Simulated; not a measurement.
Initial-state core-level shifts of the astatine ion At+ when its valence configuration changes from [Hg] 6p4. All-electron calculation, scalar-relativistic Kohn-Sham, r2SCAN, spin-polarised, spherical densities, finite nucleus; open shells are filled with parallel spins first (spin-orbit coupling, left out, can overturn this in heavy ions); meta-GGA in the generalised Kohn-Sham scheme; Fermi nuclear charge, rms radius 5.5391 fm. Program: a radial shooting solver on a logarithmic mesh with Libxc functionals. Shifts are changes of the shell-averaged eigenvalues in eV (positive: less bound); the change of the density at the nucleus, which sets a Mossbauer isomer shift, is in e/bohr^3, on a base of 3.805e+06.

| valence | 2p | 3s | 4d | 5p | density at nucleus |
|---|---|---|---|---|---|
| [Xe] 4f14 5d8 6s2 6p6 | -14.798 | -14.479 | -14.026 | -11.518 | +226.5 |
| [Xe] 4f14 5d9 6s2 6p5 | -7.395 | -7.246 | -7.036 | -5.845 | +109.9 |
| [Xe] 4f14 5d10 6p6 | -3.604 | -3.633 | -3.619 | -3.525 | -971.0 |
| [Xe] 4f14 5d10 6s1 6p5 | -1.809 | -1.824 | -1.819 | -1.776 | -479.7 |
| [Xe] 4f13 5d10 6s2 6p5 | -25.072 | -27.440 | -21.906 | -9.768 | +392.7 |
| [Xe] 4f13.5 5d10 6s2 6p4.5 | -12.445 | -13.624 | -10.911 | -4.882 | +193.8 |
| [Xe] 4f13 5d9 6s2 6p6 | -32.644 | -34.837 | -29.042 | -15.568 | +512.6 |

Time and hardware: 8 timed runs behind this took 0.24 to 0.29 s of wall time each (median 0.27 s), on one thread (processor not recorded).
